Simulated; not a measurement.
Input (MP2/6-31G* with LANL2DZ past Ar): The .json file joins the Basis Set Exchange's 6-31G* for atoms up to Ar and LANL2DZ past it.

Input:
```yaml
crystal:
  periodic: [false, false, false]
  atoms:
    - {symbol: K, position_ang: [-0.00000000, -0.00000000, -1.27568700]}
    - {symbol: Cl, position_ang: [0.00000000, 0.00000000, 1.42576800]}
basis:
  gaussian:
    orbitals: 6-31Gs+LANL2DZ.json
magnetization: {spin_polarized: false}
correlation: {method: mp2, electrons: outside_noble_gas}
```

Output:

```
Functional definition: HF
integrals: 0.00 GiB planned
330 factors; integrals over basis functions are off by at most 3.3e-4 eV
mean field: 0.06 GiB planned
mean field evaluation 1: about -13262.0988 eV, gradient 1.7e1 eV
mean field evaluation 2: about -13262.1114 eV, gradient 1.7e1 eV
mean field evaluation 4: about -13263.0044 eV, gradient 3.3e-1 eV
mean field evaluation 8: about -13263.0058 eV, gradient 2.4e-4 eV
mean field -13263.00577294 eV, -487.4064721672 hartree, gradient 1.7e-6 eV, S^2 0.000000; 0 other end points of the search recorded, 0 dependent functions left out
9 core orbitals not correlated
reference -13263.00577294 eV, -487.4064721672 hartree; 4, 4 occupied and 18, 18 virtual orbitals, 330 factors
second order -3.48200308 eV of doubles, -0.00000000 eV of singles
Total energy: -13266.48777601 eV, -487.5344334201 hartree
```

The geometry given is a B3LYP-D3(BJ)/def2-TZVP minimum.
